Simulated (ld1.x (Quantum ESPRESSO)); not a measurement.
# Pseudopotential generation for radon (Rn): ultrasoft, BLYP, fully relativistic.

ld1.x (Quantum ESPRESSO) 7.5 was run on this input:

```
&input
   title='Rn', zed=86., rel=2, dft='BLYP', iswitch=3,
   config='[Xe] 4f14 5d10 6s2 6p6', rel_dist='average',
   nld=7, rlderiv=2.30, eminld=-18.0, emaxld=5.0, deld=0.04
 /
 &inputp
   pseudotype=3, tm=.true., lloc=-1, rcloc=0.40,
   nlcc=.false.,
   which_augfun='PSQ', rmatch_augfun_nc=.true.,
   file_pseudopw='Rn.UPF', file_wfcaegen='ae.wfc', file_wfcncgen='nc.wfc', file_beta='beta', file_chi='chi', file_wfcusgen='us.wfc'
 /
8
6S  1  0   2.00   0.00  1.10  1.55  0.0
6S  1  0   0.00  -1.05  1.10  1.55  0.0
6P  2  1   6.00   0.00  2.00  2.10  0.0
6P  2  1   0.00   2.00  2.00  2.10  0.0
5D  3  2  10.00   0.00  1.45  1.80  0.0
5D  3  2   0.00  -2.40  1.45  1.80  0.0
4F  4  3  14.00   0.00  0.35  0.40  0.0
4F  4  3   0.00  -12.40  0.35  0.40  0.0
 &test
   configts(1)='4f14 5d10 6s2 6p6'
 /
```

Command:

```bash
ld1.x < Rn.in > Rn.out
```

Output (shortened: banner, matrices, multipoles, cross overlaps and the repeated all-electron block are left out):

```
[... start of the log left out ...]
      Local pseudo, rcloc= 0.405 Estimated cut-off energy=   147.27 Ry

     Fully relativistic calculation: |psi|^2

     Wfc 6S LC norm =  0.99983135 SC norm =  0.00016593 missing  0.00000272

     Wfc 6P LC norm =  0.99988457 SC norm =  0.00011492 missing  0.00000051

     Wfc 6P LC norm =  0.99991645 SC norm =  0.00007698 missing  0.00000657

     Wfc 5D LC norm =  0.99951868 SC norm =  0.00048128 missing  0.00000004

     Wfc 5D LC norm =  0.99954640 SC norm =  0.00045329 missing  0.00000032

     Wfc 4F LC norm =  0.99810320 SC norm =  0.00189680 missing  0.00000000

     Wfc 4F LC norm =  0.99814249 SC norm =  0.00185751 missing  0.00000000
      Wfc-us  6S rcutus= 1.562  Estimated cut-off energy=    17.65 Ry
      Wfc-us  6S rcutus= 1.562  Estimated cut-off energy=    18.26 Ry
      Wfc-us  6P rcutus= 2.108  Estimated cut-off energy=    17.34 Ry
      Wfc-us  6P rcutus= 2.108  Estimated cut-off energy=    16.77 Ry
      Wfc-us  6P rcutus= 2.108  Estimated cut-off energy=    25.21 Ry
      Wfc-us  6P rcutus= 2.108  Estimated cut-off energy=    21.68 Ry
      Wfc-us  5D rcutus= 1.814  Estimated cut-off energy=    37.47 Ry
      Wfc-us  5D rcutus= 1.814  Estimated cut-off energy=    37.28 Ry
      Wfc-us  5D rcutus= 1.814  Estimated cut-off energy=    59.20 Ry
      Wfc-us  5D rcutus= 1.814  Estimated cut-off energy=    53.22 Ry
      Wfc-us  4F rcutus= 0.405  Estimated cut-off energy=   946.77 Ry
      l=   3 integral=    0.000321215 r(ikk)     0.458705312

 %%%%%%%%%%%%%%%%%%%%%%%%%%%%%%%%%%%%%%%%%%%%%%%%%%%%%%%%%%%%%%%%%%%%%%%%%%%%%%
     Error in routine compute_chi (1):
     chi too large beyond r_c
 %%%%%%%%%%%%%%%%%%%%%%%%%%%%%%%%%%%%%%%%%%%%%%%%%%%%%%%%%%%%%%%%%%%%%%%%%%%%%%

     stopping ...
```

The run stopped because the function χ = (ε − T − V_loc)φ does not vanish beyond the cutoff radius.

The run took about 0.15 s on one core of a shared server CPU.
